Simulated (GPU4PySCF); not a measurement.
C22H12Se2, SMILES c1ccc2cc3c(cc2c1)[se]c1c2cc4ccccc4cc2[se]c31. Atoms are numbered in the order given.

```xyz
36

C     -6.8882    -0.2235    -0.2132
C     -6.6412     0.6989     0.8380
C     -5.3499     1.0168     1.1930
C     -4.2381     0.4324     0.5192
C     -2.9035     0.7450     0.8678
C     -1.8378     0.1621     0.1961
C     -2.1063    -0.7713    -0.8678
C     -3.3952    -1.0953    -1.2298
C     -4.4901    -0.5031    -0.5471
C     -5.8386    -0.8078    -0.8866
Se    -0.5018    -1.4491    -1.6513
C      0.4258    -0.3543    -0.4071
C      1.8378    -0.1626    -0.1966
C      2.9038    -0.7451    -0.8680
C      4.2383    -0.4323    -0.5190
C      5.3499    -1.0168    -1.1929
C      6.6410    -0.6985    -0.8375
C      6.8884     0.2238     0.2137
C      5.8385     0.8080     0.8869
C      4.4900     0.5032     0.5473
C      3.3948     1.0952     1.2297
C      2.1062     0.7709     0.8674
Se     0.5015     1.4485     1.6507
C     -0.4258     0.3537     0.4063
H     -7.9174    -0.4680    -0.4860
H     -7.4825     1.1557     1.3645
H     -5.1564     1.7263     2.0016
H     -2.7169     1.4553     1.6775
H     -3.5944    -1.8038    -2.0373
H     -6.0270    -1.5179    -1.6960
H      2.7176    -1.4554    -1.6777
H      5.1567    -1.7264    -2.0016
H      7.4823    -1.1551    -1.3638
H      7.9176     0.4684     0.4866
H      6.0268     1.5181     1.6962
H      3.5937     1.8038     2.0373
```
Charge 0, spin multiplicity 1.

The structure is a stationary point at B3LYP-D3(BJ)/def2-SVP.

Two levels are set side by side: PBE-D3(BJ)/def2-SVP (GPU4PySCF) and B3LYP-D3(BJ)/def2-SVP (GPU4PySCF). Each level has its own optimised geometry; the coordinates shown are those of the second. Frequencies come from the Hessian of GPU4PySCF at each geometry. Differences are taken from unrounded values.

```json
[
 {"quantity": "mean bond length (Å)", "B3LYP-D3(BJ)": "1.366", "PBE-D3(BJ)": "1.372", "PBE-D3(BJ) minus B3LYP-D3(BJ)": "0.006"},
 {"quantity": "bond C1–C2 (Å)", "B3LYP-D3(BJ)": "1.420", "PBE-D3(BJ)": "1.424", "PBE-D3(BJ) minus B3LYP-D3(BJ)": "0.003"},
 {"quantity": "bond C1–C10 (Å)", "B3LYP-D3(BJ)": "1.377", "PBE-D3(BJ)": "1.386", "PBE-D3(BJ) minus B3LYP-D3(BJ)": "0.009"},
 {"quantity": "bond C2–C3 (Å)", "B3LYP-D3(BJ)": "1.376", "PBE-D3(BJ)": "1.385", "PBE-D3(BJ) minus B3LYP-D3(BJ)": "0.008"},
 {"quantity": "bond C3–C4 (Å)", "B3LYP-D3(BJ)": "1.425", "PBE-D3(BJ)": "1.429", "PBE-D3(BJ) minus B3LYP-D3(BJ)": "0.004"},
 {"quantity": "bond C4–C5 (Å)", "B3LYP-D3(BJ)": "1.414", "PBE-D3(BJ)": "1.418", "PBE-D3(BJ) minus B3LYP-D3(BJ)": "0.004"},
 {"quantity": "bond C4–C9 (Å)", "B3LYP-D3(BJ)": "1.441", "PBE-D3(BJ)": "1.450", "PBE-D3(BJ) minus B3LYP-D3(BJ)": "0.009"},
 {"quantity": "bond C5–C6 (Å)", "B3LYP-D3(BJ)": "1.388", "PBE-D3(BJ)": "1.397", "PBE-D3(BJ) minus B3LYP-D3(BJ)": "0.009"},
 {"quantity": "bond C6–C7 (Å)", "B3LYP-D3(BJ)": "1.441", "PBE-D3(BJ)": "1.447", "PBE-D3(BJ) minus B3LYP-D3(BJ)": "0.006"},
 {"quantity": "bond C6–C24 (Å)", "B3LYP-D3(BJ)": "1.440", "PBE-D3(BJ)": "1.439", "PBE-D3(BJ) minus B3LYP-D3(BJ)": "-0.001"},
 {"quantity": "bond C7–C8 (Å)", "B3LYP-D3(BJ)": "1.377", "PBE-D3(BJ)": "1.386", "PBE-D3(BJ) minus B3LYP-D3(BJ)": "0.008"},
 {"quantity": "bond C7–Se11 (Å)", "B3LYP-D3(BJ)": "1.910", "PBE-D3(BJ)": "1.909", "PBE-D3(BJ) minus B3LYP-D3(BJ)": "-0.001"},
 {"quantity": "bond C8–C9 (Å)", "B3LYP-D3(BJ)": "1.420", "PBE-D3(BJ)": "1.424", "PBE-D3(BJ) minus B3LYP-D3(BJ)": "0.004"},
 {"quantity": "bond C9–C10 (Å)", "B3LYP-D3(BJ)": "1.424", "PBE-D3(BJ)": "1.427", "PBE-D3(BJ) minus B3LYP-D3(BJ)": "0.004"},
 {"quantity": "bond Se11–C12 (Å)", "B3LYP-D3(BJ)": "1.899", "PBE-D3(BJ)": "1.899", "PBE-D3(BJ) minus B3LYP-D3(BJ)": "0.000"},
 {"quantity": "bond C12–C13 (Å)", "B3LYP-D3(BJ)": "1.440", "PBE-D3(BJ)": "1.439", "PBE-D3(BJ) minus B3LYP-D3(BJ)": "-0.001"},
 {"quantity": "bond C12–C24 (Å)", "B3LYP-D3(BJ)": "1.374", "PBE-D3(BJ)": "1.387", "PBE-D3(BJ) minus B3LYP-D3(BJ)": "0.013"},
 {"quantity": "highest harmonic wavenumber (cm⁻¹)", "B3LYP-D3(BJ)": "3200", "PBE-D3(BJ)": "3135", "PBE-D3(BJ) minus B3LYP-D3(BJ)": "-64"},
 {"quantity": "mean harmonic wavenumber (cm⁻¹)", "B3LYP-D3(BJ)": "1149", "PBE-D3(BJ)": "1119", "PBE-D3(BJ) minus B3LYP-D3(BJ)": "-30"},
 {"quantity": "zero-point energy (kcal/mol)", "B3LYP-D3(BJ)": "167.55", "PBE-D3(BJ)": "163.16", "PBE-D3(BJ) minus B3LYP-D3(BJ)": "-4.39"}
]
```

GGA bonds tend to be longer and softer than those of functionals with exact exchange. Differences between two approximate levels are no errors against the true value.
